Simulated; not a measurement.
Reactions of H8OSSi3 (`O[Si]([SiH3])([SiH3])S`).

Isolated molecules relaxed with PBE0-D4/def2-TZVP; ΔE leaves out vibrations. CBS: MP2 limit from def2 TZ/QZ plus the TZ coupled-cluster correction, frozen cores. This one scheme is used for every species. Functionals use def2-TZVPP. def2 core potentials past Kr. For Br, Ga, Se, Te outer-core shells are correlated without core-valence functions, which leaves a few kJ/mol of doubt a bond. Scalar relativity is left out up to krypton. Each species was taken in one conformer, which may not be the lowest.

```json
{"reaction": "`O[Si]([SiH3])([SiH3])S` + `O=COCO` → `O=C([SiH3])OCO` + `O[SiH]([SiH3])S`", "PBE-D4 (kJ/mol)": "32", "MP2/CBS(def2) (kJ/mol)": "18", "ωB97M-V (kJ/mol)": "16"}
{"reaction": "`O[Si]([SiH3])([SiH3])S` + `[OH][Ga]([Br])[Br]` → `[SiH3][O][Ga]([Br])[Br]` + `O[SiH]([SiH3])S`", "PBE-D4 (kJ/mol)": "-62", "MP2/CBS(def2) (kJ/mol)": "-99", "ωB97M-V (kJ/mol)": "-95"}
{"reaction": "`O[Si]([SiH3])([SiH3])S` + `[OH][Zn][O][SiH3]` → `[SiH3][O][Zn][O][SiH3]` + `O[SiH]([SiH3])S`", "PBE-D4 (kJ/mol)": "-68", "MP2/CBS(def2) (kJ/mol)": "-106", "ωB97M-V (kJ/mol)": "-103"}
{"reaction": "`O[Si]([SiH3])([SiH3])S` + `OC[TeH]` → `[SiH3]OC[TeH]` + `O[SiH]([SiH3])S`", "PBE-D4 (kJ/mol)": "-53", "MP2/CBS(def2) (kJ/mol)": "-87", "ωB97M-V (kJ/mol)": "-82"}
{"reaction": "`O[Si]([SiH3])([SiH3])S` + `F[SiH2]Cl` → `F[SiH]([SiH3])Cl` + `O[SiH]([SiH3])S`", "PBE-D4 (kJ/mol)": "11", "MP2/CBS(def2) (kJ/mol)": "13", "ωB97M-V (kJ/mol)": "10"}
{"reaction": "`O[Si]([SiH3])([SiH3])S` + `[SiH3]C[SeH]` → `[SiH3]C[Se][SiH3]` + `O[SiH]([SiH3])S`", "PBE-D4 (kJ/mol)": "-40", "MP2/CBS(def2) (kJ/mol)": "-63", "ωB97M-V (kJ/mol)": "-55"}
```

(1) Give the CCSD(T)/CBS values in the same order. (Best estimate.)

Largest T1 diagnostic: 0.016, for `[OH][Zn][O][SiH3]`.

## Answers

(1) The calculation gave: 20, -94, -102, -81, 11, -55 kJ/mol.

Wall times of runs on species here (5 to 13 atoms): PBE-D4/def2-TZVPP single point (14 runs), 1.6 to 7.5 s each on 2 to 4 threads, plus one NVIDIA H100 GPU for one of the runs; CCSD(T)/def2-TZVPP single point (12 runs), 4.4 s to 6.9 min each on 2 to 4 threads, plus one NVIDIA H100 GPU for one of the runs. They ran on various AMD EPYC, Arm Neoverse and Intel Xeon processors (where recorded). Some hosts and some GPUs were shared, and the program was a development build.
